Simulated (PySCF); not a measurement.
**Two-component Hartree-Fock for Rn+ (radon, charge +1)**

Start: [Xe] 4f14 5d10 6s2 6p5; 6p1/2 filled at m_j = +1/2; 6p3/2 filled at m_j = -3/2, -1/2, +1/2, +3/2. Calculated with PySCF 2.14 in x2c-TZVPall-2c (11s11p9d3f, 110 functions): generalised Hartree-Fock with the X2C-1e Hamiltonian and a Gaussian nucleus; one run each with spin-orbit coupling (SO) screened by Boettger's factors, then bare. This is a chosen level, not necessarily the ground level.

```csv
spinor shell,electrons,"ε, screened SO (eV)","ε, bare SO (eV)",weight of nominal j (bare SO),"rms radius, bare SO (bohr)"
1s1/2,2,-98941.3,-98938.3,1.000,0.0169
2s1/2,2,-18185.6,-18184.6,1.000,0.0683
2p1/2,2,-17470.9,-17531.8,1.000,0.0574
2p3/2,4,-14716.4,-14699.3,1.000,0.0664
3s1/2,2,-4544.1,-4543.8,1.000,0.174
3p1/2,2,-4221.2,-4234.8,1.000,0.166
3p3/2,4,-3590.3,-3586.3,1.000,0.184
3d3/2,4,-3072.3,-3083.1,1.000,0.160
3d5/2,6,-2940.5,-2933.7,1.000,0.165
4s1/2,2,-1132.8,-1132.7,1.000,0.379
4p1/2,2,-989.32,-992.81,1.000,0.380
4p3/2,4,-828.64,-827.61,1.000,0.416
4d3/2,4,-596.51,-599.04,1.000,0.420
4d5/2,6,-565.76,-564.17,1.000,0.432
4f5/2,6,-260.10,-262.02,1.000,0.439
4f7/2,8,-253.04,-251.54,1.000,0.444
5s1/2,2,-238.69,-238.68,1.000,0.821
5p1/2,2,-184.07,-184.81,1.000,0.872
5p3/2,4,-150.87,-150.66,1.000,0.951
5d3/2,4,-69.658,-70.067,1.000,1.12
5d5/2,6,-64.919,-64.682,1.000,1.17
6s1/2,2,-37.895,-37.900,0.998,2.00
6p1/2,1,-24.493,-24.595,1.000,2.28
6p3/2,4,-19.005,-18.985,0.999,2.59
```

```
   quantity   screened SO       bare SO
E (hartree)  -23589.00294  -23592.02423
        M_J           1/2           1/2
       ⟨J²⟩         0.763         0.763
       ⟨L²⟩         2.302         2.322
       ⟨S²⟩         1.029         1.049
```

Each row is a mean over spinors that exchange with the open shell spreads, by up to 1.079 eV (6s1/2).

Breit and QED terms are absent; they matter most for the inner s and p1/2 levels.

Densities and radii are taken from the X2C orbitals without a picture-change correction, which distorts them close to the nucleus.
